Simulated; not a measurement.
All-electron atom: Cf74+ in [Ar] 3d6.

Calculated with a radial shooting solver on a logarithmic mesh with Libxc functionals: scalar-relativistic Kohn-Sham, r2SCAN, spin-polarised, spherical densities, finite nucleus; open shells are filled with parallel spins first (spin-orbit coupling, left out, can overturn this in heavy ions); meta-GGA in the generalised Kohn-Sham scheme; Fermi nuclear charge, rms radius 5.84 fm (estimated from 0.836 A^(1/3) + 0.57 fm).

Energy parts (Ry):
| part | energy |
|---|---|
| total | -53873.9683 |
| kinetic | 67261.3491 |
| electron-nucleus | -126812.2667 |
| Hartree | 6299.3040 |
| exchange-correlation | -622.3548 |

Orbitals (lengths in bohr, moments of r in powers of bohr; <r^-3> diverges for s and p1/2; r(max) is where P^2 peaks; r(90%) holds 90 % of the orbital's charge):
orbital  occ.  eigenvalue (Ry)    r(max)  <r^-3>      <r^2>  r(90%)
1s up       1        -10393.12  0.007209       -  0.0002179  0.0231
1s down     1        -10393.12  0.007209       -  0.0002179  0.0231
2s up       1        -2328.771   0.04361       -   0.003200  0.0811
2s down     1        -2326.314   0.04358       -   0.003194  0.0810
2p up       3        -1967.835   0.03795   63070   0.002956  0.0804
2p down     3        -1965.681   0.03792   63220   0.002949  0.0803
3s up       1        -874.4283    0.1217       -    0.01930   0.190
3s down     1        -871.4327    0.1218       -    0.01936   0.190
3p up       3        -772.7012    0.1251   17230    0.02072   0.199
3p down     3        -769.8098    0.1252   17120    0.02080   0.199
3d up       5        -701.0119    0.1015    1827    0.01684   0.185
3d down     1        -697.2490    0.1017    1821    0.01693   0.185

The highest occupied level is 3d down at -9486.6 eV. Spin moment in Bohr magnetons: 4. The density falls to 0.001 e/bohr^3 at r = 0.46 bohr. Summed over all electrons, <r^2> = 0.2889 bohr^2, which gives a Langevin (diamagnetic) susceptibility term of -0.229 x 10^-6 cm^3/mol. The spin density at the nucleus is -346 e/bohr^3 (1s -41, 2s -1524, 3s 1220). For comparison, the ionisation energy in NIST's Atomic Spectra Database is 9480 eV (theoretical). In exact Kohn-Sham theory the highest level is minus the ionisation energy, but local and semilocal functionals leave it too shallow, through self-interaction and a potential that decays too fast; potentials with the right tail come closer.

Cost: the calculation behind this took 0.11 s (wall time) on one thread (processor not recorded).
